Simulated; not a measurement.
Relaxation of C2H11BOSi2 (17 atoms, charge 0, multiplicity 1), to a largest force component of 0.015 eV/Å in at most 40 steps.

All numbers below come from RKS PBE-D4/STO-3G.

```xyz
17
Properties=species:S:1:pos:R:3
B -2.282 -1.046 0.802
C -1.051 -1.365 -0.071
Si 0.337 -0.228 0.367
C 1.982 -0.766 -0.528
Si -0.108 1.865 -0.226
O 1.208 2.912 0.191
H -2.270 -1.077 1.973
H -3.285 -0.635 0.248
H -1.273 -1.232 -1.108
H -0.753 -2.412 0.156
H 0.603 -0.293 1.850
H 2.171 -1.813 -0.222
H 1.682 -0.697 -1.634
H 2.727 -0.100 -0.236
H -0.357 1.911 -1.653
H -1.307 2.349 0.530
H 1.956 2.625 -0.398
```

Where does it end, and by what steps?

It converged. The force dipped under the threshold on the way, but the program's further checks kept it going. Limits of this set-up: minimal basis. After 19 steps the energy has fallen by 0.673 eV; H8 moved furthest, 0.63 Å.

```
step  energy less start (eV)  largest force component (eV/Å)  accepted
   0                  0.0000                           4.709       yes
   1                 -0.5232                           0.939       yes
   2                 -0.5852                           0.901       yes
   3                 -0.6495                           0.390       yes
   4                 -0.6569                           0.199       yes
   5                 -0.6611                           0.400       yes
   6                 -0.6676                           0.058       yes
   7                 -0.6692                           0.057       yes
   8                 -0.6700                           0.057       yes
   9                 -0.6697                           0.132        no
  10                 -0.6706                           0.017       yes
  11                 -0.6713                           0.037       yes
  12                 -0.6714                           0.069       yes
  13                 -0.6720                           0.063       yes
  14                 -0.6725                           0.009       yes
  15                 -0.6728                           0.015       yes
  16                 -0.6729                           0.034       yes
  17                 -0.6730                           0.023       yes
  18                 -0.6730                           0.008       yes
  19                 -0.6730                           0.014       yes
```

```xyz
17
Properties=species:S:1:pos:R:3
B -2.262 -0.976 0.682
C -1.045 -1.459 -0.115
Si 0.345 -0.239 0.434
C 1.931 -0.809 -0.422
Si -0.164 1.918 -0.107
O 1.188 3.013 -0.066
H -2.479 -1.389 1.767
H -2.945 -0.106 0.265
H -1.128 -1.352 -1.212
H -0.682 -2.471 0.136
H 0.541 -0.394 1.871
H 2.175 -1.850 -0.153
H 1.841 -0.759 -1.520
H 2.786 -0.178 -0.123
H -0.807 1.923 -1.426
H -1.104 2.476 0.855
H 1.789 2.650 -0.827
```

Run time: 82 s on 1 thread of Arm Neoverse V2, on a shared host, peak memory 0.16 GiB.
